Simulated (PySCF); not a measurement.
Metal–ligand bonds in Zn(OCH3)1–Y. Gas-phase values, no solvent. One relaxed conformer stands for each flexible species; it need not be the lowest. Multiplicities are imposed; where one is given, others were not computed. Strings in code marks are SMILES.

Computed with PBE-D3(BJ)/def2-TZVP // BP86-D3(BJ)/def2-SVP run with PySCF 2.14.0. All candidates: neutral, multiplicity 1. 

```json
{
 "LUMO": "-2.06 eV",
 "HOMO–LUMO gap": "3.72 eV",
 "HOMO": "-5.78 eV"
}
```

### Question
Say which member has these values.
(A) [Zn(OCH3)(OH)]
(B) [Zn(OCH3)2]
(C) [Zn(OCH3)(CH3)]
(D) [Zn(OCH3)(N(CH3)2)]

### Answer
B, [Zn(OCH3)2]. The others give [Zn(OCH3)(OH)]: -2.03 eV, 3.98 eV, -6.01 eV; [Zn(OCH3)(CH3)]: -1.13 eV, 4.50 eV, -5.63 eV; [Zn(OCH3)(N(CH3)2)]: -1.58 eV, 3.17 eV, -4.75 eV
